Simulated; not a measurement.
Species: the curium ion Cm77+. Configuration: [Ne] 3p6 3d1 4d2 (not the ground configuration).

All-electron calculation, Dirac Kohn-Sham, PBE, spin-unpolarised, spherical densities, finite nucleus; open shells are shared between the two j in proportion to 2j + 1; Fermi nuclear charge, rms radius 5.8153 fm. Program: a radial shooting solver on a logarithmic mesh with Libxc functionals.

Energy parts (eV):
part                       energy
total                  -640497.13
kinetic                 838444.69
electron-nucleus      -1530613.69
Hartree                  58645.99
exchange-correlation     -6974.11

Orbitals (lengths in bohr, moments of r in powers of bohr):
orbital  occ.  eigenvalue (eV)       <r^4>  small-component weight
1s1/2       2        -135417.8   1.557e-07                1.41e-01
2s1/2       2        -31161.80  0.00001988                3.39e-02
2p1/2       2        -30431.73  0.00001113                3.40e-02
2p3/2       4        -25611.28  0.00002224                2.84e-02
3p1/2       2        -11911.70   0.0004666                1.30e-02
3p3/2       4        -10623.88   0.0007353                1.15e-02
3d3/2     0.4        -10262.31   0.0004194                1.12e-02
3d5/2     0.6        -9989.941   0.0004769                1.09e-02
4d3/2     0.8        -5573.915    0.006860                5.89e-03
4d5/2     1.2        -5464.600    0.007485                5.75e-03

The highest occupied level is 4d5/2 at -5464.6 eV. Summed over all electrons, <r^2> = 0.3055 bohr^2, which gives a Langevin (diamagnetic) susceptibility term of -0.242 x 10^-6 cm^3/mol. The density falls to 0.001 e/bohr^3 at r = 0.65 bohr. The electron density at the nucleus is 8.288e+06 e/bohr^3.

Run time: the calculation behind this took 0.1 s of wall time on one thread of Arm Neoverse N1. The host was shared, so the time is rough.
